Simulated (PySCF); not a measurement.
A side-by-side comparison of computed properties.

First species: C₆H₅F₇.
SMILES: `C/C(=C/C(F)(F)F)[C@H](F)C(F)(F)F`

Second species: C₇H₉OPS.
SMILES with atom numbers: `[CH3:1][S:2][c:3]1[o:4][cH:5][p:6][c:7]1[CH:8]1[CH2:9][CH2:10]1` (hydrogens: H11, H12, H13 on C1; H14 on C5; H15 on C8; H16, H17 on C9; H18, H19 on C10)

Levels: PBE0/pcSseg-1 for dipole moment, HOMO energy, LUMO energy and HOMO–LUMO gap; GFN2-xTB for rotational constant A and rotational constant C. Geometries: GFN2-xTB. Each species is one conformer at its optimised geometry, gas phase, non-relativistic unless stated; the electronic structure was computed with PySCF and density fitting.

Dipoles, sizes and rotational constants follow the conformer. The torsions of the flexible species, by atom-mapped SMILES:
- `[CH3:1]/[C:2](=[CH:3]/[C:4]([F:5])([F:6])[F:7])[C@H:8]([F:9])[C:10]([F:11])([F:12])[F:13]`: C2–C3–C4–F5 -176°, C1–C2–C8–F9 40°, C2–C8–C10–F11 -166°
- `[CH3:1][S:2][c:3]1[o:4][cH:5][p:6][c:7]1[CH:8]1[CH2:9][CH2:10]1`: C1–S2–C3–O4 -1°, P6–C7–C8–C9 35°

Task: Which of the two has the higher HOMO energy, and by how much?

Result: The second: -5.88 eV against -8.67 eV, a difference of 2.79 eV.

Task: Which of the two has the higher LUMO energy, and by how much?

Result: The second: -0.85 eV against -1.42 eV, a difference of 0.57 eV.

Task: Which of the two has the higher rotational constant A, and by how much?

Result: The second: 1.516 GHz against 1.232 GHz, a difference of 0.284 GHz.

Task: Which of the two has the higher rotational constant C, and by how much?

Result: The second: 0.542 GHz against 0.483 GHz, a difference of 0.059 GHz.

Task: Which of the two has the higher dipole moment, and by how much?

Result: The first: 2.58 D against 1.65 D, a difference of 0.93 D.

Task: Which of the two has the higher HOMO–LUMO gap, and by how much?

Result: The first: 7.25 eV against 5.03 eV, a difference of 2.22 eV.

On the first: The dipole matches unit charges of opposite sign 0.54 Å apart (1 e·Å = 4.8032 D). A dipole of 2.58 D is allowed in C1, and pure rotational transitions are dipole-allowed.

On the second: A dipole of 1.65 D is allowed in Cs, and pure rotational transitions are dipole-allowed. The dipole equals about 5.5 × 10⁻³⁰ C·m (1 D = 3.33564 × 10⁻³⁰ C·m).

Time and hardware: of two timed runs behind this (PBE0/pcSseg-1 NMR shielding; inputs of 18 to 19 atoms), the shorter took 40 s of wall time and the longer 57 s, on one thread of Arm Neoverse V1 or Arm Neoverse V2. The hosts were shared with other jobs, which can slow a run.
